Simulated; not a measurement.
Reaction (cleavage of the B–B bond): `FBBF` + CH₃NH₂ → `CNBF` + `BF`

Isolated molecules relaxed with PBE0-D4/def2-TZVP; ΔE leaves out vibrations. CCSD(T)/CBS adds triple-zeta CCSD(T) − MP2 to the extrapolated MP2 energy (def2 sets, frozen cores). This one scheme is used for every species. Each species was taken in one conformer, which may not be the lowest.

```
         level  ΔE (kJ/mol)
MP2/def2-TZVPP       -191.5
 MP2/CBS(def2)       -189.8
```

Question: What does CCSD(T)/CBS give? (An estimate is asked.)

Answer: the program gave: -182.2 kJ/mol. The listed levels differ from it by -9.3, -7.6 kJ/mol.

Largest T1 diagnostic among the species: 0.014.

Leaving LDA and LC-ωPBE aside and taking each functional with its dispersion term where it has one, the values, not all of them listed here, spread over 13.2 kJ/mol, from BHLYP-D4 to revPBE-D4. LDA lies −16.2 kJ/mol from PBE without D4. From BLYP to BHLYP (50 % exact exchange), in def2-TZVPP and without D4, ΔE moves by −7.9 kJ/mol.

CCSD(T)/CBS has its own doubt, a few kJ/mol and more with outer-core shells, so smaller differences from it don't rank the levels.

Wall-clock times of runs on species here (4 to 9 atoms): revPBE-D4/def2-TZVPP single point (4 runs), 0.3 to 1.5 s each; PBE0-D4/def2-TZVP vibrational analysis (4 runs), 2.1 s to 1.8 min each. They ran on 2 threads of AMD EPYC 7R13 or Arm Neoverse V2 (where recorded). Some hosts were shared, so the times are rough. The program was a development build.
